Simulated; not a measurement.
The numbers below are computed, except where a source is named.
Correlation energies from several functionals, in hartree. Species: Ag+ [Kr] 4d10; Mc [Rn] 5f14 6d10 7s2 7p3. Level of theory: non-relativistic Kohn-Sham, exchange-only PBE, spin-polarised, spherical densities, point nucleus (a radial shooting solver on a logarithmic mesh with Libxc functionals). Every spin shell is full or empty, so the densities are truly spherical. Functionals are evaluated on that one density, not self-consistently.

functional      Ag+       Mc
PW92        -4.4087  -12.514
Chachiyo    -4.3495  -12.392
P86         -2.7755  -8.5126
PW91        -2.6506  -8.1330
AM05        -4.1037  -11.882
OP (B88)    -2.2797  -6.3034
TPSS        -2.4554  -7.6067
revTPSS     -2.4847  -7.6595
Tao-Mo      -2.3685  -7.4813

Time and hardware: of two timed runs behind this, the shorter took 0.46 s of wall time and the longer 0.76 s, on one thread (processor not recorded).
